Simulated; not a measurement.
Program: an electronic-structure code.

Input:

```yaml
crystal:
  lattice:
    - [6.214465, 0.0, 0.0]
    - [0.0, 6.214465, 0.0]
    - [0.0, 0.0, 6.214465]
  atoms:
    - { symbol: O, position: [0.71287775, 0.80445067, 0.89121652] }
    - { symbol: H, position: [0.70584593, 0.67412521, 1.00135176] }
    - { symbol: H, position: [0.85349282, 0.88186105, 0.92134418] }
    - { symbol: O, position: [0.67523386, 0.54591472, 0.21847199] }
    - { symbol: H, position: [0.73551524, 0.61587792, 0.35387554] }
    - { symbol: H, position: [0.76571058, 0.42031219, 0.19254998] }
    - { symbol: O, position: [0.85311078, 0.60953082, 0.55010193] }
    - { symbol: H, position: [1.00894523, 0.67606107, 0.52290246] }
    - { symbol: H, position: [0.81429229, 0.65746719, 0.699278] }
    - { symbol: O, position: [0.22224837, 0.78845175, 0.52221146] }
    - { symbol: H, position: [0.24364837, 0.86435011, 0.38711633] }
    - { symbol: H, position: [0.27958816, 0.8998975, 0.63688935] }
    - { symbol: O, position: [0.4002444, 0.04576143, 0.76924324] }
    - { symbol: H, position: [0.41754738, 0.19332435, 0.70644196] }
    - { symbol: H, position: [0.54324146, -0.02888322, 0.78821656] }
    - { symbol: O, position: [0.44295761, 0.43426234, 0.62159366] }
    - { symbol: H, position: [0.59583164, 0.43295483, 0.56567871] }
    - { symbol: H, position: [0.36345124, 0.56725621, 0.56947479] }
    - { symbol: S, position: [0.14745027, 0.20283328, 0.21223977] }
    - { symbol: H, position: [0.34307751, 0.29605284, 0.26292858] }
    - { symbol: H, position: [0.22822109, 0.14702996, -0.0003497] }
basis:
  ecutwfc: 420.0
kpoints:
  mp_grid: { grid: [1, 1, 1] }
hamiltonian:
  xc: lda
scf:
  occupations: { method: fermi_dirac, width: 0.05 }
  lower_state_search: "off"
  max_iter: 3
md:
  timestep: 0.5
  n_steps: 25
  ensemble: nvt_langevin
  temperature: 300.0
  initial_velocities: maxwell_boltzmann
  seed: 285276
  friction: 0.02
  masses: [{ species: H, mass: 2.014 }]
```

Launched with:

```bash
$ dft run input.yaml --threads 1 --pin off --max-ram 3072MiB --backend cpu --events-out ev --progress --plain --runs-dir out
```

Problem. What does the program answer?

Solution. The calculation stopped without meeting its thresholds.

```
[...]
Error: did not converge after 3 iterations: dr2 = 2.92e-3 (threshold 2.10e-8), under the density mixer `msr1`, which `scf.mixing.algorithm: auto` chose by the deck's other keys (type `scf.mixing.algorithm: msr1` to keep it); raise `scf.max_iter`, which need not help a stalled SCF, or adjust the mixing (`scf.mixing`) or, under a smearing, its width (`scf.occupations.width`, in either direction: another width is another result); the deck sets no `scf.convergence.dr2_threshold`, so that threshold …
```

Cost: the run behind this (21 atoms in its input, 3 SCF iterations) lasted 0.79 s of wall time on one thread of Arm Neoverse V2, with a peak memory of 0.27 GiB. The host was shared with other jobs. The program was a development build.
